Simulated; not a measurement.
CH7GaSSi can be A, `[SiH3][CH2][GaH][SH]`, or B, `[SiH3][CH](S)[GaH2]`.

Gas-phase electronic energies from the program, PBE0-D4/def2-TZVP geometries. CCSD(T)/CBS adds triple-zeta CCSD(T) − MP2 to the extrapolated MP2 energy (def2 sets, frozen cores). DFT in def2-TZVPP. B3LYP here is the variant with VWN-RPA as its local correlation; programs differ in this. For Ga outer-core shells are correlated without core-valence functions, which leaves a few kJ/mol of doubt a bond. Scalar relativity is left out up to krypton. One conformer a species, not always the lowest. Close contacts that the SMILES don't draw, and that count in the energies: Ga···S 2.58 Å in `[SiH3][CH](S)[GaH2]`.

A:

```xyz
11

Si    1.159    1.022   -0.288
C     0.237   -0.524   -0.786
Ga   -1.559   -0.638   -0.001
S    -1.724   -0.874    2.184
H     1.389    1.024    1.182
H     2.480    1.126   -0.967
H     0.367    2.235   -0.631
H     0.812   -1.392   -0.448
H     0.155   -0.575   -1.875
H    -2.915   -0.560   -0.770
H    -0.399   -0.844    2.402
```

B:

```xyz
11

Si    1.651   -0.145   -0.414
C     0.051   -0.187    0.536
S    -1.076   -1.479   -0.135
Ga   -1.375    1.081   -0.020
H     2.428    1.039    0.040
H     2.473   -1.370   -0.208
H     1.357   -0.017   -1.866
H     0.215   -0.355    1.600
H    -1.912   -1.568    0.916
H    -1.279    1.683   -1.456
H    -2.533    1.318    1.007
```

(1) Which is lower in electronic energy at CCSD(T)/CBS, and by how much? (Estimate.)

(2) Give E(B) − E(A) in kcal/mol with CCSD/def2-TZVPP, CCSD(T)/def2-TZVPP, B3LYP-D4, PBE0-D4, r2SCAN-D4, B2PLYP, MP2/def2-TZVPP. (An estimate is asked.)

Largest T1 diagnostic: 0.013.

Results:

(1) The calculation gave: A, by 36.5 kcal/mol.

(2) The calculation gave: CCSD/def2-TZVPP 37.8, CCSD(T)/def2-TZVPP 36.8, B3LYP-D4 36.9, PBE0-D4 36.2, r2SCAN-D4 36.3, B2PLYP 37.7, MP2/def2-TZVPP 36.9. None reverses the order clearly.

The D4 term adds −1.3 kcal/mol with B3LYP and −0.6 kcal/mol with PBE0; it sums over pairs of atoms, weighted by their polarisabilities, and B3LYP, whose exchange is more repulsive, gets the larger term. In def2-TZVPP, CCSD(T) changes the Hartree–Fock value by −5.0 kcal/mol (the triples alone add −1.0 kcal/mol) and MP2 changes it by −4.9 kcal/mol.

Wall-clock times of runs on species here (11 atoms): PBE0-D4/def2-TZVPP single point (2 runs), 2.4 to 3.6 s each; r2SCAN-D4/def2-TZVPP single point (2 runs), 3 to 5.5 s each; B3LYP-D4/def2-TZVPP single point (2 runs), 3.6 to 5.5 s each; PBE0-D4/def2-TZVP relaxation (2 runs), 22 to 29 s each; CCSD(T)/def2-TZVPP single point (2 runs), 45 s to 2.6 min each; PBE0-D4/def2-TZVP vibrational analysis, 1.7 min. They ran on 4 threads of Arm Neoverse V2 or Intel Xeon 6975P-C. The hosts were shared, and the program was a development build.
